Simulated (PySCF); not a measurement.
B(NMe3)Cl3, C₃H₉BCl₃N.
SMILES: `CN(C)(C)->B(Cl)(Cl)Cl`

The closed-shell ground state was solved at several levels (PySCF, density fitting, gas phase, non-relativistic). Isolated species at its PBE0-D3(BJ)/def2-SVP geometry, gas phase.

| level | basis functions | total energy (Eh) | HOMO (eV) | LUMO (eV) | gap (eV) | dipole (D) |
| --- | --- | --- | --- | --- | --- | --- |
| PBE0/pcSseg-1 | 202 | -1579.3054 | -7.91 | 0.67 | 8.58 | 7.00 |
| wB97X-D/pcSseg-1 | 202 | -1579.9353 | -9.82 | 2.44 | 12.26 | 7.15 |

(1) Estimate the row for wB97X-D/def2-SVPD, a basis of 253 functions; the other rows only guide the guess.

(2) Over all these levels, which gives the widest orbital gap and which the narrowest?

(3) How far do the dipole and the HOMO energy spread over the levels?

## Answers

(1) Total energy -1579.4765 Eh, HOMO -9.78 eV, LUMO 1.73 eV, gap 11.51 eV, dipole 6.69 D.

(2) wB97X-D/pcSseg-1 (range-separated hybrid) has the widest, 12.26 eV, and PBE0/pcSseg-1 (global hybrid, 25 % exact exchange) the narrowest, 8.58 eV. The two share the basis. From the narrowest to the widest the HOMO moves by -1.91 eV and the LUMO by +1.77 eV.

(3) The dipole runs from 6.69 to 7.15 D (mean 6.95 D) and the HOMO from -9.82 to -7.91 eV.

Note: wB97X-D ran without an empirical dispersion term, which enters the total energy and its gradient alone.

Wall times with 17 atoms in the input: PBE0/pcSseg-1 NMR shielding, 47 s; wB97X-D/pcSseg-1 NMR shielding, 50 s; TDDFT wB97X-D/def2-SVPD, 1.9 min. They ran on one thread of Arm Neoverse V1. This isn't a like-for-like benchmark. The hosts were shared, so the times are rough.
